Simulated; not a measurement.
Reaction (cleavage of the Sb–Al bond): `[BH2][AlH][SbH2]` + `CCN` → `CC[NH][SbH2]` + `[BH2][AlH2]`

Calculated with an electronic-structure code (gas phase, PBE0-D4/def2-TZVP geometries, no zero-point term in ΔE). CBS: MP2 limit from def2 TZ/QZ plus the TZ coupled-cluster correction, frozen cores. This one scheme is used for every species. Elements past krypton have def2 core potentials. For Sb outer-core shells are correlated without core-valence functions, which leaves a few kJ/mol of doubt a bond. One conformer a species, not always the lowest.

| level | ΔE (eV) |
| --- | --- |
| CCSD(T)/def2-TZVPP | 0.91 |
| HF/CBS(def2) | 0.90 |

**Question.** What does CCSD(T)/CBS give? (An estimate is asked.)

**Answer.** The program gave: +0.93 eV. The listed levels differ from it by -0.02, -0.03 eV.

Largest T1 diagnostic among the species: 0.014.

The D4 term adds −0.05 eV with B3LYP and −0.03 eV with PBE0; it sums over pairs of atoms, weighted by their polarisabilities, and B3LYP, whose exchange is more repulsive, gets the larger term.

B3LYP here is the variant with VWN-RPA as its local correlation; programs differ in this.

CCSD(T)/CBS has its own doubt, a few kJ/mol and more with outer-core shells, so smaller differences from it don't rank the levels.

Wall-clock times of runs on species here (6 to 12 atoms): PBE0-D4/def2-TZVPP single point (4 runs), 0.65 to 3.4 s each; CCSD(T)/def2-TZVPP single point (4 runs), 2.7 s to 4.7 min each. They ran on 2 to 4 threads of Arm Neoverse V1 or Intel Xeon Platinum 8488C (where recorded). Some hosts were shared with other jobs. The program was a development build.
